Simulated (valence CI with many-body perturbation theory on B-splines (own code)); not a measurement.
Which ion has this spectrum?

A relativistic CI+MBPT calculation for an atom or ion with 51 electrons gives these levels (eV):

```tsv
J	Parity	E	g
5/2	odd	0.000	0.79
7/2	odd	46.772	0.99
5/2	odd	48.612	0.91
3/2	odd	49.761	0.82
1/2	odd	52.676	0.04
15/2	odd	52.772	0.98
9/2	odd	54.965	1.00
11/2	odd	56.584	0.99
13/2	odd	57.468	0.98
7/2	odd	60.811	1.02
9/2	odd	64.215	1.03
5/2	odd	66.427	1.18
11/2	odd	68.536	1.05
3/2	odd	69.313	1.42
```

The energies are calculated, and their last digits are not significant.

Question: Which is it?
A. Nh62+
B. Lv65+
C. Fl63+
D. Og67+

Answer: B. Lv65+, ground level (4f5/2^5) J=5/2.

Time and hardware: the calculation behind this took 4.2 min on one thread of Intel Xeon at 2.3 GHz. The host was shared with other jobs.
